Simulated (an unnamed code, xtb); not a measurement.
One start, two levels: C2H9NSi2 (intended: SMILES C[SiH2]/C=N/[SiH3]), H12 moved onto Si2.

```xyz
14

C     -0.7799     1.6402    -0.8436
Si     0.4845     0.3116    -1.1909
C      0.7647    -0.6837     0.3327
N     -0.2146    -1.3208     0.8643
Si    -0.0042    -2.2960     2.3369
H     -1.7351     1.1694    -0.5329
H     -0.4102     2.2987    -0.0309
H     -0.9450     2.2415    -1.7611
H      1.7487     0.9369    -1.6062
H     -0.0071    -0.5641    -2.2648
H      1.7615    -0.7174     0.7641
H      0.1611     1.3221    -2.2084
H      0.4659    -1.4346     3.4321
H     -1.2902    -2.9039     2.7086
```
Charge 0, spin multiplicity 1.

With GFN2-xTB (xtb) the first stationary point (minimum) lies 136.4 kcal/mol below the start; it rearranges (relative to the intended structure: lost Si2–H10, Si5–H12; formed Si2–H12, C3–H10), SMILES C[SiH2]CN=[SiH2]; point group C1.

What does PBE0/def2-TZVP, restricted as run in the unnamed code give from the same start?

A different structure: the first stationary point (very flat minimum (lowest mode 18 cm⁻¹; its symmetry is not resolved)) lies 97.3 kcal/mol below the start; it ends as a complex of CH6Si + CH3NSi (closest contact H6···H13 2.9 Å); point group Cs.
Distances (Å): C1–Si2 1.865, C1–H6 1.093, C1–H7 1.092, C1–H8 1.092, Si2–H9 1.492, Si2–H10 1.492, Si2–H12 1.488, C3–N4 1.148, C3–H11 1.068, N4–Si5 1.875, Si5–H13 1.517, Si5–H14 1.517; angles (°): Si2–C1–H6 110.9, Si2–C1–H7 110.6, Si2–C1–H8 110.6, H6–C1–H7 108.2, H6–C1–H8 108.2, H7–C1–H8 108.1, C1–Si2–H9 111.1, C1–Si2–H10 111.1, C1–Si2–H12 111.9, H9–Si2–H10 107.0, H9–Si2–H12 107.7, H10–Si2–H12 107.7, N4–C3–H11 179.1, C3–N4–Si5 170.1 (the first ones only); closest contact between the pieces: H6···H13 2.87. PBE0: Another start of this set ends 61.4 kcal/mol lower at this level (N[SiH2]/C=C/[SiH3]; C1).
PBE0: Distances between the pieces and their soft modes are only loosely converged. Bonds are judged by distance (1.2 times the sum of covalent radii, 1.32 for bridging hydrogen, 1.5 where pieces are held stiffly; atoms across a flat four-ring of two O, N, S or halogen bridges, and doubly bridged s-block atoms, are not joined).
